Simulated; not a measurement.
The gradient vanishes at this geometry of [HfCl4]+ (point group D2d).

```xyz
5

Hf     0.0000     0.0004     0.0000
Cl     1.8050    -0.6037    -1.3369
Cl     0.5840     0.5109     2.1928
Cl    -0.9427     1.9123    -0.9301
Cl    -1.4463    -1.8199     0.0743
```
Charge +1, spin multiplicity 2.

Problem. Minimum or saddle, according to PBE0/def2-TZVP with def2 ECPs, unrestricted?

Solution. Saddle of order 2, 81i, 81i cm⁻¹. Vibrational wavenumbers (cm⁻¹): 81i, 81i, 68, 75, 79, 201, 201, 280, 376. The lowest imaginary mode moves mainly Cl5, Cl4, Cl3, Cl2, Hf1. Stepping along it and relaxing lowers the energy by 6.43 kcal/mol: the bonds are kept (that point against this one: Cl–Hf 2.27/2.40 against 2.33 Å; sorted bond angles differing by up to 38°, perhaps another electronic state), and the point group is then C2v (minimum). At the final point <S²> = 0.76. Spin–orbit coupling is left out, which matters for heavy atoms. The multiplicity was held at 2; other spin states were not compared, and one may lie lower.
